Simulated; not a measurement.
One change: `COB[SiH2][SiH3]` becomes `COB[SiH3]`.

PBE0-D4/def2-TZVP geometries, multiplicity 1. Each molecule was computed in one conformer, which needn't be the lowest.

```csv
property,`COB[SiH2][SiH3]`
size of the dipole moment (PBE/def2-TZVPP) / D,2.38
HOMO energy (ωB97M-V/def2-TZVPP) / eV,-9.61
HOMO–LUMO gap (B3LYP/def2-TZVPP) / eV,6.01
HOMO–LUMO gap (PBE/def2-TZVPP) / eV,4.32
HOMO energy (PBE0/def2-TZVPP) / eV,-7.56
HOMO–LUMO gap (ωB97M-V/def2-TZVPP) / eV,10.30
```

(1) Give the same properties after the change, and the shifts. (Estimate.)

Answers

(1) The calculation gave: 
| property | `COB[SiH3]` | shift |
| --- | --- | --- |
| size of the dipole moment (PBE/def2-TZVPP) / D | 2.39 | 0.01 |
| HOMO energy (ωB97M-V/def2-TZVPP) / eV | -9.92 | -0.31 |
| HOMO–LUMO gap (B3LYP/def2-TZVPP) / eV | 6.38 | 0.37 |
| HOMO–LUMO gap (PBE/def2-TZVPP) / eV | 4.56 | 0.24 |
| HOMO energy (PBE0/def2-TZVPP) / eV | -7.75 | -0.19 |
| HOMO–LUMO gap (ωB97M-V/def2-TZVPP) / eV | 10.87 | 0.57 |

With PBE0 the HOMO falls by 0.19 eV and the LUMO rises by 0.19 eV, so the gap widens by about 0.38 eV. PBE moves the HOMO by -0.10 eV and ωB97M-V by -0.31 eV. Dipoles are sizes alone; their direction can turn.

B3LYP here is the variant with VWN-RPA as its local correlation; programs differ in this.

Positive LUMOs are unbound, so they and the gaps depend on the basis.

Wall times of runs on species here (11 to 14 atoms): PBE0-D4/def2-TZVPP single point (2 runs), 2.6 to 4.1 s each on 2 to 4 threads; B97M-V/def2-TZVPP single point, 7 s on 2 threads; PBE0-D4/def2-TZVP relaxation (2 runs), 17 to 29 s each on 2 to 4 threads; PBE0-D4/def2-TZVP vibrational analysis, 2 min on 2 threads. They ran on Arm Neoverse V2 or Intel Xeon Platinum 8488C. The hosts were shared, so the times are rough. The program was a development build.
